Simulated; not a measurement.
Consider the cleavage of the B–P bond: `PB1C[SiH2]1` + NH₃ → `NB1C[SiH2]1` + PH₃.

Gas-phase electronic energies from the program, PBE0-D4/def2-TZVP geometries. CCSD(T)/CBS is the MP2 limit (def2-TZVPP, def2-QZVPP) plus CCSD(T) − MP2 in def2-TZVPP, frozen cores. This one scheme is used for every species. Functionals use def2-TZVPP. B3LYP here is the variant with VWN-RPA as its local correlation; programs differ in this. Each species was taken in one conformer, which may not be the lowest.

```json
{"level": "revPBE-D4", "ΔE (kJ/mol)": "-86.3"}
{"level": "r2SCAN-D4", "ΔE (kJ/mol)": "-91.2"}
{"level": "B3LYP-D4", "ΔE (kJ/mol)": "-99.2"}
{"level": "CAM-B3LYP-D4", "ΔE (kJ/mol)": "-107.1"}
{"level": "BLYP", "ΔE (kJ/mol)": "-100.8"}
{"level": "r2SCAN", "ΔE (kJ/mol)": "-91.8"}
{"level": "MP2/def2-SVP", "ΔE (kJ/mol)": "-114.1"}
{"level": "CCSD(T)/def2-TZVPP", "ΔE (kJ/mol)": "-96.5"}
```

**Question.** What does CCSD(T)/CBS give? (An estimate is asked.)

**Answer.** The calculation gave: -92.1 kJ/mol. The listed levels differ from it by 5.8, 0.9, -7.1, -15.0, -8.7, 0.3, -22.0, -4.4 kJ/mol.

Largest T1 diagnostic among the species: 0.017.

In def2-TZVPP, CCSD(T) changes the Hartree–Fock value by +16.7 kJ/mol (the triples alone add +4.1 kJ/mol) and MP2 changes it by +19.6 kJ/mol. From r2SCAN to r2SCAN0 (25 % exact exchange), in def2-TZVPP and without D4, ΔE moves by −3.6 kJ/mol. The D4 term adds +4.2 kJ/mol with B3LYP and +2.4 kJ/mol with PBE0; it sums over pairs of atoms, weighted by their polarisabilities, and B3LYP, whose exchange is more repulsive, gets the larger term.

CCSD(T)/CBS has its own doubt, a few kJ/mol and more with outer-core shells, so smaller differences from it don't rank the levels.

Wall times of runs on species here (4 to 10 atoms): revPBE-D4/def2-TZVPP single point (4 runs), 0.55 to 4.8 s each; CAM-B3LYP-D4/def2-TZVPP single point (4 runs), 0.56 to 8.5 s each; CCSD(T)/def2-QZVPP single point (2 runs), 10 s each; PBE0-D4/def2-TZVP vibrational analysis (4 runs), 7.5 s to 4.9 min each. They ran on 2 threads of various AMD EPYC and Arm Neoverse processors (where recorded). Some hosts were shared, so the times are rough. The program was a development build.
